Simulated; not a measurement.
Values are calculated unless marked as measured or tabulated.
Task: The mean radii <r> (bohr) of the occupied orbitals of an atom or ion are listed with their occupations. Code: a radial shooting solver on a logarithmic mesh with Libxc functionals. Model: Dirac Kohn-Sham, Wu-Cohen GGA, spin-unpolarised, spherical densities, point nucleus.

orbital  occ.      <r>
1s1/2       2  0.01197
2s1/2       2  0.04936
2p1/2       2  0.03948
2p3/2       4  0.05089
3s1/2       2   0.1292
3p1/2       2   0.1208
3p3/2       4   0.1412
3d3/2       4   0.1211
3d5/2       6   0.1270
4s1/2       2   0.2788
4p1/2       2   0.2759
4p3/2       4   0.3148
4d3/2       4   0.3085
4d5/2       6   0.3196
4f5/2       6   0.3023
4f7/2       8   0.3076
5s1/2       2   0.5667
5p1/2       2   0.5840
5p3/2       4   0.6659
5d3/2       4   0.7282
5d5/2       6   0.7562
6s1/2       2    1.254
6p1/2       2    1.403
6p3/2       4    1.699
5f5/2       6    1.106
7s1/2       2    3.812
5f7/2       6    1.158

Name the element and its charge. Open shells, if any, fill j = l - 1/2 first.

Result: Z = 100, fermium, charge 0: Fm in [Rn] 5f12 7s2. The 1s radius gives Z: for a bare nucleus <r> = (2 gamma + 1)/(2Z) with gamma = sqrt(1 - (Z/c)^2), 0.01184 bohr for Z = 100, and screening makes it slightly larger (0.01197 here). The occupations add up to 100, and the charge is Z minus that.

The run behind this took 0.26 s on one thread (processor not recorded).
